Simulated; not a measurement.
Computed with an electronic-structure code on PBE0-D4/def2-TZVP structures; ΔE is electronic, products minus reactants. CCSD(T)/CBS is the MP2 limit (def2-TZVPP, def2-QZVPP) plus CCSD(T) − MP2 in def2-TZVPP, frozen cores. DFT in def2-TZVPP. For As, Ga outer-core shells are correlated without core-valence functions, which leaves a few kJ/mol of doubt a bond. Scalar relativity is left out up to krypton. One conformer a species, not always the lowest. Close contacts that the SMILES don't draw, and that count in the energies: Ga···O 2.25 Å in `[OH][AlH][CH2][GaH2]`.

Consider the formal exchange of groups at a Ga–As bond: `B[As](N)[GaH2]` + `[CH3][AlH][OH]` → `[OH][AlH][CH2][GaH2]` + `B[AsH]N`.

Problem. Is it downhill or uphill in electronic energy at CCSD(T)/CBS, and by how much? (Estimate.)

Solution. The calculation gave: Uphill: ΔE = +14.8 kcal/mol.

Problem. What do these levels give: LDA (SPW92), PBE-D4, revPBE, BLYP, r2SCANh, RPA@PBE/def2-TZVPP, CCSD/def2-SVP, MP2/def2-TZVPP, CCSD/def2-TZVPP, MP2/def2-QZVPP, SCS-MP2/def2-QZVPP, CCSD/CBS(def2)? (An estimate is asked.)

Solution. The calculation gave: LDA (SPW92) 14.4, PBE-D4 18.2, revPBE 19.7, BLYP 19.1, r2SCANh 15.6, RPA@PBE/def2-TZVPP 13.7, CCSD/def2-SVP 11.1, MP2/def2-TZVPP 15.2, CCSD/def2-TZVPP 13.7, MP2/def2-QZVPP 15.6, SCS-MP2/def2-QZVPP 14.8, CCSD/CBS(def2) 14.3 kcal/mol.

Largest T1 diagnostic among the species: 0.016.

From PBE to PBE0 (25 % exact exchange), in def2-TZVPP and without D4, ΔE moves by −1.7 kcal/mol. Leaving LDA and LC-ωPBE aside and taking each functional with its dispersion term where it has one, the values, not all of them listed here, spread over 5.0 kcal/mol, from ωB97X-V to BLYP-D4. LDA lies −3.9 kcal/mol from PBE without D4. At CCSD(T), def2-SVP lies −3.2 kcal/mol from the extrapolated value and def2-TZVPP −0.6 kcal/mol.

Wall times of runs on species here (8 to 10 atoms): BLYP-D4/def2-TZVPP single point (4 runs), 1.6 to 2.6 s each; LC-wPBE/def2-TZVPP single point (4 runs), 2.1 to 3.2 s each; CCSD(T)/def2-SVP single point (4 runs), 1.9 to 12 s each; wB97X-V/def2-TZVPP single point (4 runs), 6.5 to 10 s each; PBE0-D4/def2-TZVP relaxation (4 runs), 18 s to 3.5 min each; PBE0-D4/def2-TZVP vibrational analysis (4 runs), 77 s to 2.7 min each. They ran on 2 to 4 threads of Arm Neoverse V2 (where recorded). Some hosts were shared, so the times are rough. The program was a development build.
